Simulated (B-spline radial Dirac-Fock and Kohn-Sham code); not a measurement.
## Kohn-Sham estimates against Dirac-Fock for the levels of Ra²⁴⁺

System: radium as Ra²⁴⁺, configuration [Kr] 4d10 4f14 5s2 5p2.

The density-functional columns are spherical, spin-unpolarised Dirac-Kohn-Sham results without Breit or QED terms: −ε is minus the orbital energy of the initial state and ΔSCF the difference of two total energies. The reference in the last column comes from Dirac-Fock ΔSCF + Breit + QED. All numbers are from a B-spline atomic structure program, in eV; a selection of levels is shown. For the 1s level of heavy atoms much of the gap between ΔSCF and the reference is the Breit and QED part, -629.9 eV here; for other levels the error of the functional can be larger.

```tsv
level	LDA −ε	LDA ΔSCF	Dirac-Fock
K	104438.9	105169.2	104546.1
L1	19672.3	19821.9	19865.7
L2	18986.0	19177.5	19112.9
L3	15912.4	16067.4	16071.5
M1	5320.1	5373.4	5439.6
M2	5004.7	5061.6	5101.0
M3	4303.6	4354.5	4400.7
M4	3789.3	3848.5	3862.5
M5	3643.4	3700.6	3719.2
N1	1734.8	1763.8	1805.6
N2	1593.7	1622.7	1653.8
N3	1412.2	1439.5	1471.6
N4	1182.9	1210.2	1228.0
N5	1148.7	1175.5	1193.8
N6	847.8	875.2	874.3
N7	839.0	866.2	866.0
O1	768.2	784.9	778.8
O2,3	675.6	691.1	687.0
```

Values without a named source are computed, but for edge energies of neutral atoms, which are taken from tables.
